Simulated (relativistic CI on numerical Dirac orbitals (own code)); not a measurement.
Calculated at this level of theory: Dirac-Coulomb-Breit CI, KLI orbitals optimised for each configuration, model QED, unscaled Slater integrals (own radial code, finite nucleus).

The strongest absorption lines from the ground level of an ion, among the configurations computed and to levels below about 2580 eV (vacuum wavelength in Å, gf): 6.6401 (0.75), 7.8381 (4.3), 7.8761 (1.1), 8.0590 (1.1), 20.271 (4), 21.306 (1.1), 21.619 (2), 22.455 (0.45).

**Question.** Which ion is it?
A. Ts LXXXIII
B. Lr LXVII
C. Ts LXXXI
D. Ds LXXIV

**Answer.** C. Ts LXXXI has 37 electrons and the ground level 4s²4p⁶4d ²D3/2; the strongest line goes to 4s²4p⁵4d² ²D°3/2. The pattern of lines fixes the number of electrons, and along that sequence the line energies rise steadily with the charge (about as its square where n changes within one kind of shell, about linearly where n is kept but much faster in heavy ions where fine structure, which grows about as Z⁴, sets the gap, and irregularly where shells cross), which fixes Z. Configurations outside the model, such as inner-shell arrays, can give stronger lines. At this charge energies of transitions that change n are usually good to better than 1 %, and those within a shell (Δn = 0) to a few per cent.

LS names give the leading component of a level, which can be under half, so a name can repeat, a term be missing and a line seem to break the LS rules.

Run time: the run behind this needed 2.6 s on one thread of Arm Neoverse N1. The host was shared, so the time is rough.
